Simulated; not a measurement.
fac-Cr(maa)3 (C15H21CrO9). Total charge 0; quartet. Geometry PBE-D4/def2-SVP; atoms count from 1.

```xyz
46

C    -0.842   -2.863   -0.619
C    -1.248   -4.245   -0.165
C    -0.653   -2.600   -1.982
C    -0.273   -1.322   -2.470
C     0.245    0.033   -4.334
C     0.453   -0.108    3.004
C    -0.029    0.103    4.420
C     1.780   -0.491    2.766
C     2.291   -0.709    1.460
C     4.134   -1.305    0.108
C    -2.650    1.488   -0.178
C    -4.155    1.494   -0.304
C    -1.942    2.697   -0.187
C    -0.528    2.757   -0.074
C     1.415    4.097    0.012
Cr   -0.257   -0.128    0.183
O    -0.703   -2.007    0.336
O    -0.129   -1.243   -3.810
O    -0.059   -0.274   -1.789
O    -0.444    0.091    2.099
O     3.591   -1.070    1.410
O     1.665   -0.598    0.364
O    -2.127    0.314   -0.066
O    -0.006    4.002   -0.107
O     0.273    1.783    0.048
H    -0.503   -4.626    0.564
H    -2.216   -4.183    0.374
H    -1.341   -4.959   -1.004
H    -0.798   -3.397   -2.721
H     0.292   -0.092   -5.431
H     1.232    0.355   -3.942
H    -0.501    0.811   -4.068
H    -0.440    1.129    4.520
H    -0.867   -0.595    4.627
H     0.768   -0.050    5.170
H     2.469   -0.638    3.607
H     5.190   -1.591    0.268
H     4.075   -0.393   -0.521
H     3.591   -2.119   -0.413
H    -4.453    0.881   -1.180
H    -4.597    1.006    0.589
H    -4.571    2.512   -0.409
H    -2.479    3.648   -0.284
H     1.650    5.177   -0.019
H     1.924    3.571   -0.821
H     1.769    3.655    0.966
```

Single mean-field runs in def2-TZVP are fitted with def2-universal-jkfit.

(1) Estimate the Mulliken populations of the heavy atoms from the PBE0/def2-TZVP orbitals of the program.

(2) Where does the spin sit?

(3) And the Mayer bond orders between heavy atoms (over 0.3)?

Results:

(1) 
| atom | charge (e) | spin (α − β) | d electrons |
| --- | --- | --- | --- |
| C1 | 0.46 | 0.01 | – |
| C2 | -0.39 | 0.00 | – |
| C3 | -0.48 | 0.01 | – |
| C4 | 0.51 | 0.01 | – |
| C5 | -0.24 | 0.00 | – |
| C6 | 0.46 | 0.01 | – |
| C7 | -0.39 | 0.00 | – |
| C8 | -0.48 | 0.01 | – |
| C9 | 0.51 | 0.01 | – |
| C10 | -0.24 | 0.00 | – |
| C11 | 0.46 | 0.01 | – |
| C12 | -0.39 | 0.00 | – |
| C13 | -0.48 | 0.01 | – |
| C14 | 0.51 | 0.01 | – |
| C15 | -0.24 | 0.00 | – |
| Cr16 | 0.43 | 3.15 | 4.38 |
| O17 | -0.38 | -0.04 | – |
| O18 | -0.22 | 0.00 | – |
| O19 | -0.38 | -0.04 | – |
| O20 | -0.38 | -0.04 | – |
| O21 | -0.22 | 0.00 | – |
| O22 | -0.38 | -0.04 | – |
| O23 | -0.38 | -0.04 | – |
| O24 | -0.22 | 0.00 | – |
| O25 | -0.38 | -0.04 | – |
Mulliken values depend strongly on the basis.

(2) Summed by element: C 0.07, Cr 3.15, O -0.22, H 0.00, of 3 unpaired in all. Largest on single atoms: Cr16 3.15, O20 -0.04, O23 -0.04.

(3) Cr16–O17 0.70 (1.94 Å); Cr16–O19 0.56 (1.99 Å); Cr16–O20 0.70 (1.94 Å); Cr16–O22 0.56 (1.99 Å); Cr16–O23 0.70 (1.94 Å); Cr16–O25 0.56 (1.99 Å); C1–C2 0.98 (1.51 Å); C1–C3 1.41 (1.40 Å); C1–O17 1.29 (1.29 Å); C3–C4 1.30 (1.42 Å); C4–O18 1.22 (1.35 Å); C4–O19 1.40 (1.27 Å); C5–O18 0.92 (1.43 Å); C6–C7 0.98 (1.51 Å); C6–C8 1.41 (1.40 Å); C6–O20 1.29 (1.29 Å); C8–C9 1.30 (1.42 Å); C9–O21 1.22 (1.35 Å); C9–O22 1.40 (1.27 Å); C10–O21 0.92 (1.43 Å); C11–C12 0.98 (1.51 Å); C11–C13 1.41 (1.40 Å); C11–O23 1.29 (1.29 Å); C13–C14 1.30 (1.42 Å); C14–O24 1.22 (1.35 Å); C14–O25 1.40 (1.27 Å); C15–O24 0.92 (1.43 Å).
